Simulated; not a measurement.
Isolated molecules relaxed with PBE0-D4/def2-TZVP; ΔE leaves out vibrations. CCSD(T)/CBS is the MP2 limit (def2-TZVPP, def2-QZVPP) plus CCSD(T) − MP2 in def2-TZVPP, frozen cores. This one scheme is used for every species. DFT in def2-TZVPP. def2 core potentials past Kr. For Sb outer-core shells are correlated without core-valence functions, which leaves a few kJ/mol of doubt a bond. One conformer a species, not always the lowest.

`SC[SiH2][SbH2]` + H₂O → `OC[SiH2][SbH2]` + H₂S  (formal hydrolysis of a C–S bond)

```tsv
level	ΔE (kcal/mol)
PBE-D4	12.1
ωB97X-V	11.7
B2PLYP	12.3
CCSD/def2-TZVPP	12.7
CCSD(T)/def2-TZVPP	13.0
MP2/def2-QZVPP	16.3
HF/CBS(def2)	11.1
CCSD/CBS(def2)	14.1
```

Q: What does CCSD(T)/CBS give? (Estimate.)

A: The calculation gave: +14.4 kcal/mol. The listed levels differ from it by -2.3, -2.7, -2.1, -1.7, -1.4, 1.9, -3.3, -0.3 kcal/mol.

Largest T1 diagnostic among the species: 0.013.

In def2-TZVPP, CCSD(T) changes the Hartree–Fock value by +2.0 kcal/mol (the triples alone add +0.3 kcal/mol) and MP2 changes it by +4.4 kcal/mol. The D4 term adds +1.1 kcal/mol with B3LYP and +0.6 kcal/mol with PBE0; it sums over pairs of atoms, weighted by their polarisabilities, and B3LYP, whose exchange is more repulsive, gets the larger term.

B3LYP here is the variant with VWN-RPA as its local correlation; programs differ in this.

CCSD(T)/CBS has its own doubt, a few kJ/mol and more with outer-core shells, so smaller differences from it don't rank the levels.

Wall-clock times of runs on species here (3 to 11 atoms): PBE-D4/def2-TZVPP single point (4 runs), 0.2 to 3.1 s each; CCSD(T)/def2-TZVPP single point (4 runs), 0.3 s to 4.2 min each. They ran on 2 to 4 threads of Arm Neoverse V1 or Arm Neoverse V2 (where recorded). Some hosts were shared with other jobs. The program was a development build.
